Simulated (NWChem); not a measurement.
```json
[
 {"": "A", "SMILES": "FB1C=CCO1", "formula": "C3H4BFO", "geometry optimised at": "B3LYP/6-31G* (spherical d)"},
 {"": "B", "SMILES": "C[O][GaH][NH2]", "formula": "CH6GaNO", "geometry optimised at": "B3LYP/6-31G* (spherical d)"},
 {"": "C", "SMILES": "B(O)(O)[SiH2]F", "formula": "BSiH4O2F", "geometry optimised at": "PBE-D3(BJ)/def2-SVP"},
 {"": "D", "SMILES": "[NH]=[Cr](=[O])([F])[F]", "formula": "CrNHOF2", "geometry optimised at": "B3LYP/6-31G* (spherical d)"}
]
```

Problem. Rank by dipole moment, lowest first, as NWChem gives it at Hartree-Fock/cc-pVTZ. Flexible species stand in one conformer each, which need not be the lowest.

Solution. B (2.10 D), C (2.80 D), A (3.41 D), D (4.24 D)
